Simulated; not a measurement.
Cf V, 94 electrons, occupied as [Rn] 5f8 (the NIST ground configuration). All-electron calculation, scalar-relativistic Kohn-Sham, SOGGA, spin-polarised, spherical densities, point nucleus; open shells are filled with parallel spins first (spin-orbit coupling, left out, can overturn this in heavy ions). Program: a radial shooting solver on a logarithmic mesh with Libxc functionals.

Radial electron density D(r) = 4 pi r^2 rho(r):

r (bohr)   D(r) (e/bohr)   spin D(r)
0.0005893          16.38  -0.0000287
0.0006805          19.66  -0.0000342
0.0007923          23.76  -0.0000412
0.000915           28.34  -0.0000488
0.001057           33.67  -0.0000575
0.00122            39.82  -0.0000675
0.001409           46.86  -0.0000786
0.001641           55.28  -0.0000916
0.001895           64.20   -0.000105
0.002188           73.96   -0.000119
0.002527           84.43   -0.000133
0.002919           95.38   -0.000148
0.003398           107.1   -0.000162
0.003924           117.8   -0.000173
0.004532           127.5   -0.000183
0.005234           135.6   -0.000190
0.006093           141.7   -0.000196
0.007037           144.6   -0.000202
0.008126           144.3   -0.000214
0.009385           141.2   -0.000239
0.01084            136.0   -0.000290
0.01262            130.1   -0.000387
0.01457            126.2   -0.000540
0.01683            126.5   -0.000773
0.01944            132.8    -0.00110
0.02245            145.5    -0.00153
0.02613            163.8    -0.00209
0.03018            181.4    -0.00265
0.03485            193.7    -0.00308
0.04025            196.0    -0.00289
0.04648            187.1   -0.000902
0.05412            170.7     0.00627
0.0625             158.0      0.0240
0.07218            156.7      0.0635
0.08336            168.6       0.142
0.09627            185.0       0.282
0.1121             191.0       0.522
0.1294             176.5       0.842
0.1495             148.7        1.22
0.1726             125.9        1.58
0.1994             122.4        1.79
0.2321             135.0        1.70
0.268              141.7        1.25
0.3096             128.0       0.595
0.3575             97.82      0.0600
0.4129             68.49      0.0702
0.4806             52.28       0.991
0.5551             48.85        2.65
0.6411             47.08        4.59
0.7404             41.16        6.11
0.8619             31.95        6.71
0.9954             24.16        6.26
1.15               18.59        5.08
1.328              14.32        3.61
1.533              10.34        2.23
1.785              6.390        1.14
2.061              3.406       0.507
2.381              1.492       0.187
2.749             0.5271      0.0561
3.175             0.1464      0.0137
3.696            0.02776     0.00244
4.269           0.004119    0.000374
4.93           0.0004260   0.0000443

D(r) has 4 maxima, at r = 0.00750, 0.0387, 0.109, 0.264 bohr, and minima at 0.0155, 0.0682, 0.190 bohr, inside which lie 1.82, 10.78, 30.24 electrons.

The run behind this took 0.29 s on one thread (processor not recorded).
